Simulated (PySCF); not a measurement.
# How methods differ on the ionisation energy of Fm⁷⁷⁺

Fm⁷⁷⁺ [Ar] 3d5 (6S) → Fm⁷⁸⁺ [Ar] 3d4 (5D), as a difference of total energies. All numbers are calculated (PySCF 2.14, scalar relativity by spin-free X2C-1e, in an uncontracted even-tempered set (16 s from 27 bohr⁻², ratio 2.5; 13 p from 35 bohr⁻², ratio 2.5; 7 d from 35 bohr⁻², ratio 2.5; 4 f from 130 bohr⁻², ratio 2.7; 3 g from 190 bohr⁻², ratio 2.7)). Correlated levels: outer shells: [Ne] frozen; virtual orbitals above 40 to 60 times the deepest correlated orbital energy dropped. The calculations carry no spin-orbit coupling.

```json
{"method": "UHF", "ionisation energy (eV)": "10321.0"}
{"method": "LDA", "ionisation energy (eV)": "10313.2"}
{"method": "PBE", "ionisation energy (eV)": "10312.9"}
{"method": "PBE0", "ionisation energy (eV)": "10315.4"}
{"method": "r2SCAN", "ionisation energy (eV)": "10316.8"}
{"method": "M06", "ionisation energy (eV)": "10317.8"}
{"method": "B2PLYP", "ionisation energy (eV)": "10317.6"}
{"method": "MP2 (outer shells)", "ionisation energy (eV)": "10321.3"}
{"method": "SCS-MP2 (outer shells)", "ionisation energy (eV)": "10320.8"}
```

Spin-orbit coupling is strong in these open shells (close to jj coupling). The scalar numbers leave it out and a first-order estimate fails, so it can dominate the gap to the real levels.

Breit and QED terms and the two-electron picture change are absent.

For comparison: 10160 ± 120 eV (theoretical estimate listed by NIST; NIST Atomic Spectra Database, ionization energies).
